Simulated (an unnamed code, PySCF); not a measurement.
C₂H₃Cl₂FGe, singlet, geometry from GFN2-xTB. Base run: CASSCF(4,6)/STO-3G run with PySCF.

Here is a job for PySCF.
```python
from pyscf import gto, scf, mcscf
import numpy

mol = gto.Mole()
mol.atom = '''
    C    -2.849956   -0.548047   -0.264712
    C    -1.664201   -0.651679   -0.832666
    Ge   -0.000756    0.008319    0.029661
    F    -0.539616    0.625043    1.615902
    Cl    1.443301   -1.463849    0.485615
    Cl    0.922023    1.664881   -0.901042
    H    -2.972576   -0.095241    0.706262
    H    -3.743955   -0.912504   -0.748348
    H    -1.528281   -1.103035   -1.803647
'''
mol.basis = 'sto-3g'
mol.charge = 0
mol.spin = 0
mol.verbose = 4
mol.build()

mf = scf.RHF(mol)
mf.kernel()
mc = mcscf.CASSCF(mf, 6, 4)
mc.fix_spin_(ss=0.0)
mc.kernel()
occ = numpy.linalg.eigvalsh(mc.fcisolver.make_rdm1(mc.ci, mc.ncas, mc.nelecas))[::-1]
ss = mc.fcisolver.spin_square(mc.ci, mc.ncas, mc.nelecas)[0]
print('natural occupations', occ.round(4), ' <S^2>', round(ss, 4))
```

Programs used: unnamed code, PySCF; a row that names a program was run with it.

The base run was repeated with changes; each row names its change, and settings that it needs were set with it.

```json
[
 {"change": "base", "ΔE vs base (kcal/mol)": "0.000", "natural occupations": "1.96 1.89 0.11 0.04 0.00 0.00", "<S^2> of the state": "0.00"},
 {"change": "state_average = 2 states", "ΔE vs base (kcal/mol)": "17.99", "natural occupations": "-", "<S^2> of the state": "-"},
 {"change": "start = MP2 natural orbitals", "ΔE vs base (kcal/mol)": "0.000", "natural occupations": "1.96 1.89 0.11 0.04 0.00 0.00", "<S^2> of the state": "0.00"},
 {"change": "conv_tol = 1e-5", "ΔE vs base (kcal/mol)": "0.128", "natural occupations": "1.96 1.89 0.11 0.04 0.00 0.00", "<S^2> of the state": "0.00"},
 {"change": "code = unnamed", "ΔE vs base (kcal/mol)": "0.012", "natural occupations": "-", "<S^2> of the state": "-"},
 {"change": "active space = 6 electrons, 8 orbitals", "ΔE vs base (kcal/mol)": "___", "natural occupations": "___", "<S^2> of the state": "0.00"},
 {"change": "solver = newton", "ΔE vs base (kcal/mol)": "0.000", "natural occupations": "1.96 1.89 0.11 0.04 0.00 0.00", "<S^2> of the state": "0.00"},
 {"change": "orbitals = fixed (CASCI)", "ΔE vs base (kcal/mol)": "16.10", "natural occupations": "2.00 1.90 0.10 0.00 0.00 0.00", "<S^2> of the state": "0.00"},
 {"change": "code = unnamed; correction = SC-NEVPT2, all electrons", "ΔE vs base (kcal/mol)": "___", "natural occupations": "-", "<S^2> of the state": "-"},
 {"change": "active space = 6 electrons, 6 orbitals", "ΔE vs base (kcal/mol)": "___", "natural occupations": "___", "<S^2> of the state": "0.00"},
 {"change": "fix_spin_ = off", "ΔE vs base (kcal/mol)": "0.000", "natural occupations": "1.96 1.89 0.11 0.04 0.00 0.00", "<S^2> of the state": "0.00"}
]
```

Problem. What belongs in the gaps?

Solution. 
- active space = 6 electrons, 8 orbitals, ΔE vs base (kcal/mol): -12.78
- active space = 6 electrons, 8 orbitals, natural occupations: 1.98 1.96 1.89 0.11 0.04 0.02 0.00 0.00
- code = unnamed; correction = SC-NEVPT2, all electrons, ΔE vs base (kcal/mol): -78.4
- active space = 6 electrons, 6 orbitals, ΔE vs base (kcal/mol): -10.66
- active space = 6 electrons, 6 orbitals, natural occupations: 1.98 1.96 1.89 0.11 0.04 0.02

Active orbitals are taken around the Fermi level unless the row says otherwise; CASSCF can end in different local minima, and two programs can end on different orbitals. State-averaged rows give the lowest state.
